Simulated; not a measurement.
The numbers below are computed, except where a source is named.
Po39+, 45 electrons, occupied as [Kr] 4d9 (the NIST ground configuration). Code: a radial shooting solver on a logarithmic mesh with Libxc functionals. Model: non-relativistic Kohn-Sham, TPSS, spin-polarised, spherical densities, point nucleus; open shells are filled with parallel spins first (spin-orbit coupling, left out, can overturn this in heavy ions); meta-GGA in the generalised Kohn-Sham scheme; relativity is left out, which matters for an element this heavy.

Normalised radial functions P(r) = r R(r), r in bohr:

| r | 4d up |
|---|---|
| 0.0005973 | 0.0000 |
| 0.0007593 | 0.0000 |
| 0.0009653 | 0.0000 |
| 0.001227 | 0.0000 |
| 0.001572 | 0.0001 |
| 0.001999 | 0.0001 |
| 0.002541 | 0.0003 |
| 0.00323 | 0.0006 |
| 0.004107 | 0.0012 |
| 0.005221 | 0.0024 |
| 0.006637 | 0.0047 |
| 0.008437 | 0.0091 |
| 0.01081 | 0.0180 |
| 0.01374 | 0.0342 |
| 0.01747 | 0.0634 |
| 0.02221 | 0.1143 |
| 0.02824 | 0.1993 |
| 0.0359 | 0.3325 |
| 0.04563 | 0.5239 |
| 0.05801 | 0.7670 |
| 0.07434 | 1.0258 |
| 0.0945 | 1.1808 |
| 0.1201 | 1.0906 |
| 0.1527 | 0.6203 |
| 0.1942 | -0.2227 |
| 0.2468 | -1.1836 |
| 0.3138 | -1.8209 |
| 0.3989 | -1.8031 |
| 0.5111 | -1.2131 |
| 0.6498 | -0.5521 |
| 0.826 | -0.1576 |
| 1.05 | -0.0251 |

4d up: eigenvalue -1909.1 eV, 1 radial node at r = 0.183 bohr, <r> = 0.366 bohr, 90 % of the charge inside 0.533 bohr.

Cost: the calculation behind this took 0.11 s on one thread (processor not recorded).
